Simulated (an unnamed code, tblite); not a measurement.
Forces on closo-2,5-C2B7 (C2H9B7) at its r2SCAN-D4/def2-SVP geometry. The state is a singlet with charge 0.

The xTB rows come from tblite. Another isomer (singlet) lies 2.33 eV lower at PBE0-D4/def2-TZVP; other spin states weren't run for this one.

GFN1-xTB (tblite), largest force 1.45 eV/Å:

```xyz
18
positions Å, forces eV/Å
B    -0.454    0.112    1.381   -0.642   -0.374    1.245
B     1.020   -0.697    1.033    0.601   -0.156    0.885
B    -0.356   -0.702   -1.405   -0.448   -0.160   -0.971
B     0.908    0.964    0.611    1.205    0.781    0.202
B    -0.702    1.479    0.394   -0.458    0.967    0.257
B    -1.418    0.109   -0.325   -1.397   -0.376   -0.094
B    -0.056    0.961   -1.096    0.449    0.778   -1.138
C     1.026   -0.502   -0.579    0.972   -0.333   -0.548
C    -0.189   -1.262    0.109   -0.283   -1.117    0.162
H    -0.918   -0.100    2.466    0.110    0.067   -0.454
H     1.893   -0.956   -1.067   -0.266    0.149    0.150
H     1.790   -1.375    1.644   -0.318    0.177   -0.366
H    -0.482   -1.382   -2.378    0.149    0.179    0.461
H     1.858    1.637    0.896   -0.366   -0.233   -0.185
H    -1.200    2.530    0.673    0.243   -0.518   -0.136
H    -2.586   -0.105   -0.488    0.445    0.068    0.140
H    -0.327   -2.343    0.189    0.034    0.333   -0.020
H     0.191    1.631   -2.059   -0.031   -0.231    0.409
```

GFN2-xTB (tblite), largest force 0.58 eV/Å:

```
B -0.084 -0.329 0.272
B 0.078 0.223 0.379
B -0.286 0.221 -0.263
B 0.435 -0.004 -0.019
B -0.133 0.283 0.075
B -0.276 -0.329 -0.069
B 0.241 -0.005 -0.362
C 0.182 -0.036 -0.102
C -0.072 -0.194 0.041
H 0.112 0.107 -0.559
H -0.225 0.187 0.127
H -0.355 0.239 -0.363
H 0.128 0.241 0.491
H -0.466 -0.256 -0.232
H 0.241 -0.513 -0.135
H 0.537 0.108 0.192
H -0.016 0.315 0.008
H -0.041 -0.255 0.519
```

PBE-D4/def2-TZVP (unnamed code), largest force 0.23 eV/Å:

```
B 0.021 0.037 0.088
B 0.058 0.015 0.116
B -0.069 0.015 -0.109
B 0.028 0.042 0.084
B -0.003 0.007 0.002
B -0.065 0.037 -0.063
B -0.058 0.042 -0.067
C 0.180 -0.100 -0.101
C -0.024 -0.227 0.014
H 0.062 0.040 -0.159
H -0.095 0.069 0.053
H -0.102 0.096 -0.074
H 0.011 0.097 0.126
H -0.143 -0.090 -0.043
H 0.071 -0.154 -0.040
H 0.168 0.040 0.029
H 0.000 0.125 0.000
H -0.037 -0.090 0.145
```

Wall time with 18 atoms in the input: PBE-D4/def2-TZVP single point in the unnamed code, 8 s on 4 threads, on Intel Xeon Platinum 8375C. Time covers all that its run computed. The hosts were shared, and the unnamed code was a development build.
